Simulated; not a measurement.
Md+, 100 electrons, occupied as [Rn] 5f13.5 7s0.5 (fractional occupations, a model configuration). Method: scalar-relativistic Kohn-Sham, PBE, spin-polarised, spherical densities, point nucleus; open shells are filled with parallel spins first (spin-orbit coupling, left out, can overturn this in heavy ions); computed with a radial shooting solver on a logarithmic mesh with Libxc functionals.

Unscreened Slater integrals over Kohn-Sham orbitals (hartree). They are taken over the spin-up orbitals.

integral,value
"F0(7s,7s)",0.25407
"F0(7s,5f)",0.32302
"G3(7s,5f)",0.017466
"F0(7s,6p)",0.31311
"G1(7s,6p)",0.033929
"F0(7s,6s)",0.32079
"G0(7s,6s)",0.011084
"F0(5f,5f)",0.83157
"F2(5f,5f)",0.40353
"F4(5f,5f)",0.26133
"F6(5f,5f)",0.19125
"F0(5f,6p)",0.64122
"F2(5f,6p)",0.27251
"G2(5f,6p)",0.17710
"G4(5f,6p)",0.12921
"F0(5f,6s)",0.76466
"G3(5f,6s)",0.23320
"F0(6p,6p)",0.56296
"F2(6p,6p)",0.30523
"F0(6p,6s)",0.62701
"G1(6p,6s)",0.37257
"F0(6s,6s)",0.72995

Derived for the open shells (J is the average intra-shell exchange parameter used in DFT+U). 5f: F4/F2 = 0.648, F6/F2 = 0.474, J = (286 F2 + 195 F4 + 250 F6)/6435 = 0.03328 hartree.

The run behind this took 0.4 s of wall time on one thread (processor not recorded).
